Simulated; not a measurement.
Results of a calculation; reference values are marked as such.
Mn, 25 electrons, occupied as [Ar] 3d5 4s2.

Code: a radial shooting solver on a logarithmic mesh with Libxc functionals. Model: scalar-relativistic Kohn-Sham, PBEsol, spin-polarised, spherical densities, finite nucleus; open shells are filled with parallel spins first; Fermi nuclear charge, rms radius 3.7057 fm.

Energy parts (hartree):
total: -1157.36508
kinetic: 1170.00825
electron-nucleus: -2764.53065
Hartree: 488.17727
exchange-correlation: -51.01996

Orbitals (lengths in bohr, moments of r in powers of bohr; r(90%) holds 90 % of the orbital's charge):
orbital  occ.  eigenvalue (hartree)  r(90%)
1s down     1             -235.9857   0.109
1s up       1             -235.9856   0.109
2s up       1             -27.30253   0.434
2s down     1             -27.22410   0.433
2p up       3             -23.12845   0.406
2p down     3             -23.06865   0.405
3s up       1              -3.20195    1.28
3s down     1              -3.01526    1.28
3p up       3              -2.05664    1.39
3p down     3              -1.87299    1.41
3d up       5              -0.30082    2.09
4s up       1              -0.20369    4.55
4s down     1              -0.16413    5.02
3d down     0              -0.13892    2.53

The highest occupied level is 4s down at -4.466 eV. For comparison, the ionisation energy in NIST's Atomic Spectra Database is 7.434 eV (measured). In exact Kohn-Sham theory the highest level is minus the ionisation energy, but local and semilocal functionals leave it too shallow, through self-interaction and a potential that decays too fast; potentials with the right tail come closer. The spin density at the nucleus is 0.174 e/bohr^3 (1s -0.024, 2s -2.257, 3s 0.944, 4s 1.511).

Time and hardware: the calculation behind this took 0.19 s of wall time on one thread (processor not recorded).
